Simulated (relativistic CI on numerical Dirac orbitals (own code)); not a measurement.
**One change at a time: Th LXXXI**

Base calculation: Dirac-Coulomb-Breit CI, separate exchange-only KLI orbitals for each configuration, model QED, unscaled Slater integrals.

Configurations in the expansion (outside the closed core 1s2): 2s2 2p6, 2s2 2p5 3s, 2s2 2p5 3p, 2s2 2p5 3d, 2s 2p6 3s, 2s 2p6 3p, 2s 2p6 3d, 2s2 2p5 4s, 2s2 2p5 4p, 2s2 2p5 4d, 2s2 2p5 4f, 2s2 2p4 3s2, 2s2 2p4 3s 3p, 2s2 2p4 3s 3d, 2s2 2p4 3p2, 2s 2p6 4s. Levels of other configurations are missing.

The lowest level and the first level of each name with at least 55 % of one term (blank where a level has no safe partner in the second run):

| Level | Base (eV) | Shift (eV) |
| --- | --- | --- |
| 2s2 2p6 1S_0 | 0.0 | 0.0 |
| 2s2 2p5 3s 3P°_2 | 12318.8 | +0.3 |
| 2s2 2p5 3s 1P°_1 | 12330.2 | -0.8 |
| 2s2 2p5 3p 3D_3 | 13503.1 | +0.5 |
| 2s2 2p5 3p 1P_1 | 13504.3 | +0.6 |
| 2s2 2p5 3p 3P_2 | 13520.9 | -0.9 |
| 2s2 2p5 3p 1S_0 | 13597.4 | -8.1 |
| 2s2 2p5 3d 3P°_0 | 13708.4 | +2.2 |
| 2s2 2p5 3d 3P°_1 | 13720.8 | +0.5 |
| 2s2 2p5 3d 3F°_4 | 13927.9 | +1.1 |
| 2s2 2p5 3d 3D°_3 | 13950.7 | -0.8 |
| 2s2 2p5 3d 1P°_1 | 13985.8 | -4.7 |
| 2s2 2p5 3s 3P°_0 | 15826.7 | +0.7 |
| 2s2 2p5 3s 3P°_1 | 15830.0 | 0.0 |
| 2s2 2p5 3p 3D_1 | 16023.9 | +1.3 |
| 2s2 2p5 3p 3P_0 | 16093.8 | -5.2 |
| 2s 2p6 3s 3S_1 | 16493.1 | +1.4 |
| 2s 2p6 3s 1S_0 | 16543.9 | -3.5 |
| 2s 2p6 3p 3P°_1 | 16703.4 | -0.1 |
| 2s 2p6 3p 3P°_0 | 16705.2 | +0.1 |
| 2s2 2p5 3d 3F°_2 | 17227.3 | +0.6 |
| 2s 2p6 3p 3P°_2 | 17680.2 | +0.9 |

At this charge energies of transitions that change n are usually good to better than 1 %, and those within a shell (Δn = 0) to a few per cent.

Question: One thing was changed in a second run, which moved the levels as shown. Which?
A. one mean potential for all configurations
B. valence Slater integrals scaled by 0.9
C. configuration mixing switched off
D. QED terms removed
E. Breit term removed

Answer: B. Valence Slater integrals scaled by 0.9. Scaling acts on the splittings between terms and on the mixing, and leaves the fine structure of pure LS terms nearly alone; in jj coupling it moves the levels of one term differently.

LS names give the leading component of a level, which can be under half, so a name can repeat, a term be missing and a line seem to break the LS rules.

Of two timed runs behind this, the shorter took 0.65 s of wall time and the longer 0.72 s, on one thread (processor not recorded).
